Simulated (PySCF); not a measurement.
**Predicted spectroscopic data**

[PySCF: structure optimised with GFN2-xTB; GIAO PBE0/pcSseg-1 shieldings; in vacuum; non-relativistic Hamiltonian; a single conformation; one averaged value for each set of equivalent atoms]

δ = σ(ref) − σ, references computed at the same level: ¹H and ¹³C against TMS. Splittings of carbon signals by F and P are missing where no couplings were computed. Where no couplings were computed, multiplicities follow the n + 1 count of equivalent neighbours, and m marks all less simple cases (inequivalent or close neighbours, rings, F or P nearby). Shifts are as computed. Against solution values, carbons near 30 ppm lie about +3 ppm off and those near 130 ppm about +5 ppm; carbons on Cl a further +6 ppm. Of 1211 compounds with measured shifts, 218 miss one by over three times the rms of a fit or turn the order of signals round; such compounds aren't used in these exercises. Carbons bonded to Cl come out too deshielded. OH and NH positions are gas-phase values without hydrogen bonding to other molecules.

Compound 1 (C5H11FO2Si). ¹H NMR (500 MHz, computed): δ 6.73 (s, 1H), 5.27 (s, 2H), 4.50 (m, 2H), 3.79 (s, 3H), 2.45 (br s, 1H), 1.97 (m, 2H). ¹³C{¹H} NMR (computed): δ 168.1, 112.0, 84.6, 60.1, 33.8. Structure: SMILES C(/C(=C/OC)[SiH2]O)CF.

Compound 2 (C5H5ClOP2). ¹H NMR (500 MHz, computed): δ 9.08 (m, 1H), 7.89 (m, 1H), 4.20 (s, 3H). ¹³C{¹H} NMR (computed): δ 221.0, 206.6, 163.5, 128.5, 59.7. Structure: `COc1ccpc(Cl)p1`.

Compound 3 (C7H6O). ¹H NMR (500 MHz, computed): δ 3.29 (s, 2H), 2.48 (s, 3H), 1.39 (s, 1H). ¹³C{¹H} NMR (computed): δ 205.9, 78.6, 75.9, 74.2, 73.6, 37.4, 30.3. Structure: `C#CC#CCC(C)=O`.

Timing: 3 timed runs behind this (PBE0/pcSseg-1 NMR shielding; inputs of 14 to 20 atoms) took 29 to 50 s of wall time each, on one thread of Arm Neoverse V1 (where recorded). Some hosts were shared with other jobs, which can slow a run.
